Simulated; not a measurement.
`[CH3][Ga][O][SiH3]` radical. Total charge 0; spin multiplicity 2.

```xyz
10

C    -0.192    0.346   -2.445
Ga    0.276    1.049   -0.630
O     0.023   -0.176    0.670
Si    0.153   -0.397    2.278
H    -0.053    1.097   -3.220
H    -1.234    0.022   -2.409
H     0.449   -0.518   -2.633
H     0.675    0.821    2.963
H    -1.178   -0.720    2.860
H     1.081   -1.524    2.567
```

**Question.** What are the harmonic wavenumbers in cm⁻¹ at PBE0-D4/def2-TZVP (finite differences of forces, unscaled)? (Estimate.)

**Answer.** The program gave: 34, 39, 66, 73, 159, 458, 514, 623, 719, 726, 739, 955, 957, 986, 1020, 1156, 1427, 1439, 2190, 2206, 2211, 3055, 3150, 3183.

**Question.** Is this a minimum?

**Answer.** Yes, all 24 modes are real.

**Question.** Give the ideal-gas thermochemistry at 298.15 K and 1 bar (rigid rotor, harmonic oscillator; point group Cs, symmetry number 1).

**Answer.** Zero-point energy 168.0 kJ/mol; H(298) − E = 191.2 kJ/mol; entropy 391.8 J/(mol·K), of which translation 169.7, rotation 112.1, vibration 104.3, electronic 5.8; G(298) − E = 74.4 kJ/mol. Modes under 100 cm⁻¹ are hindered rotations or soft bends, so the harmonic entropy is rough.

Wall times of runs on this molecule (10 atoms): PBE0-D4/def2-TZVP relaxation, 51 s; PBE0-D4/def2-TZVP vibrational analysis, 2.2 min. They ran on 4 threads of AMD EPYC 7B13. The hosts were shared with other jobs. The program was a development build.
